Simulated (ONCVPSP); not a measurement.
**Tc: ONCV pseudisation with PBE, scalar-relativistic reference atom.**

technetium (Tc), optimised norm-conserving Vanderbilt (ONCV), made with ONCVPSP 4.0.1 (PBE, scalar-relativistic). Core [Ar] 3d10 4s2, reference 4p6 4d5 5s1.75 5p0.25. Waves: 5s: rc 2.45 bohr, ncon 4, nbas 8, qcut 3 1/bohr, 2 projectors, debl 2.4 Ha; 4p+5p: rc 1.70 bohr, ncon 5, nbas 10, qcut 6.6 1/bohr, 2 projectors; 4d: rc 1.70 bohr, ncon 4, nbas 8, qcut 9.9 1/bohr, 2 projectors, debl 2.2 Ha; f scattering state at 0.14 Ha: rc 2.50 bohr, ncon 4, nbas 7, qcut 4.7 1/bohr, 2 projectors, debl 2.4 Ha. Local part: polynomial inside 1.20 bohr (lpopt 5, dvloc0 4 Ha). Core correction: polynomial model core, fcfact 0.6.

All-electron outer shells of the reference configuration (PBE, scalar-relativistic, ld1.x):

```
shell  level (eV)  outermost node (bohr)  outermost maximum (bohr)
   3d     -250.27                      –                      0.31
   4s      -73.77                   0.50                      0.95
   4p      -45.73                   0.51                      1.03
   4d       -7.03                   0.50                      1.27
   5s       -5.29                   1.28                      2.72
   5p       -1.60                   1.45                      3.63
```

**Question.** Is a potential produced?

**Answer.** No. ONCVPSP 4.0.1 stopped with "ERROR pspot: first pseudo wave function has node, program will stop": the optimised pseudo-wave of the first projector has a node, so the radial equation cannot be inverted for a potential. It happened in the s channel.

Run time: the ONCVPSP run behind this lasted 0.37 s of wall time on one thread (processor not recorded).
